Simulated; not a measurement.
# Which isomer of CH3ClFSi+ gives these data?

These gas-phase data were calculated for one isomer of CH3ClFSi+ at B3LYP-D3(BJ)/def2-SVP (harmonic, unscaled wavenumbers; equilibrium rotational constants with average atomic masses):

| Item | Value |
| --- | --- |
| rotational constants | 21.65, 1.801, 1.68 GHz |
| all wavenumbers above 1500 cm⁻¹ | 3051, 2998, 2307 |

Candidates:

(1) `C[Si+](F)Cl`, a singlet
(2) `FC[SiH+]Cl`, a singlet

Problem. Which candidate do the data belong to?

Solution. Candidate (2). The band at 2307 cm⁻¹ lies where the Si–H stretch is expected; (1) has no mode between 2000 and 2380 cm⁻¹.

The same quantities for all candidates:

|  | rotational constants (GHz) | wavenumbers above 1500 cm⁻¹ | E above the lowest, B3LYP-D3(BJ)/def2-SVP (kcal/mol) |
| --- | --- | --- | --- |
| (1) | 6.723, 3.325, 2.257 | 3159, 3107, 3017 | 0.0 |
| (2) | 21.65, 1.801, 1.68 | 3051, 2998, 2307 | 58.9 |

Harmonic stretches to hydrogen usually lie a few per cent above observed fundamentals. Each candidate is one conformer. Programs: an electronic-structure code.

Time and hardware: 4 timed runs behind this (inputs of 7 atoms) needed 28 to 71 s of wall time each, on one thread of Arm Neoverse V1. Launch command: `dft run input.yaml --threads 1 --pin off --max-ram 2610MiB --events-out events.jsonl --progress --plain --runs-dir runs`. The hosts were shared, and the program was a development build.
